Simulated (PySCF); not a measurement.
Values are calculated unless marked as measured or tabulated.
## CH7GeO2Si

CH7GeO2Si is a small molecule (built as: Si site whose three back bonds go to CH3, OGeH3, H; end group O), neutral, doublet. The structure, one conformer, was relaxed in the gas phase by PBE0-D3(BJ)/def2-SVP. No frequency run checks that it is a minimum.

SMILES: C[SiH]([O])[O][GeH3]

```csv
atom,x (Å),y (Å),z (Å)
Si1,-0.581,-0.780,0.392
C2,-2.037,0.372,0.185
O3,0.809,0.066,0.657
Ge4,2.246,0.405,-0.346
O5,-0.537,-1.675,-1.029
H6,-0.756,-1.767,1.497
H7,-1.919,0.982,-0.723
H8,-2.978,-0.192,0.116
H9,-2.084,1.048,1.053
H10,2.975,-0.918,-0.633
H11,1.790,1.081,-1.651
H12,3.109,1.352,0.499
```

EPR values by unrestricted B3LYP, IGLO-III on C O Si, def2-TZVP-core on Ge, pcH-1 on H (-core: s and p functions uncontracted, three tight s functions added).

Question: Predict g and the largest hyperfine couplings. Where does the spin sit?

Answer: g = 2.0022, 2.0140, 2.0394. The spin sits on O5 (92 %, bonded to 1 Si) by Mulliken populations.
```json
{"atom": "O5", "isotope": "17O", "isotropic (MHz)": "-42.5", "dipolar, principal values (MHz)": "-252.1, 124.7, 127.5"}
{"atom": "H6", "isotope": "1H", "isotropic (MHz)": "107.4", "dipolar, principal values (MHz)": "-4.2, -2.3, 6.5"}
{"atom": "Si1", "isotope": "29Si", "isotropic (MHz)": "58.7", "dipolar, principal values (MHz)": "-2.5, -0.2, 2.7"}
{"atom": "C2", "isotope": "13C", "isotropic (MHz)": "40.7", "dipolar, principal values (MHz)": "-7.3, -7.2, 14.5"}
{"atom": "H9", "isotope": "1H", "isotropic (MHz)": "21.4", "dipolar, principal values (MHz)": "-4.1, -1.4, 5.5"}
{"atom": "H7", "isotope": "1H", "isotropic (MHz)": "-5.8", "dipolar, principal values (MHz)": "-5.3, -1.0, 6.3"}
```

Question: How do the isotropic couplings move with BHandHLYP?

Answer: O5 -42.5 to -63.5 MHz, H6 107.4 to 67.1 MHz, Si1 58.7 to 56.7 MHz, C2 40.7 to 31.4 MHz.

Hyperfine couplings lack scalar relativity, which matters from Cu on.

The 2 runs behind this took 6.1 min in all, one thread each of Intel Xeon Platinum 8488C on a shared host, launched as `OMP_NUM_THREADS=1 python cluster_run.py task.json out`.
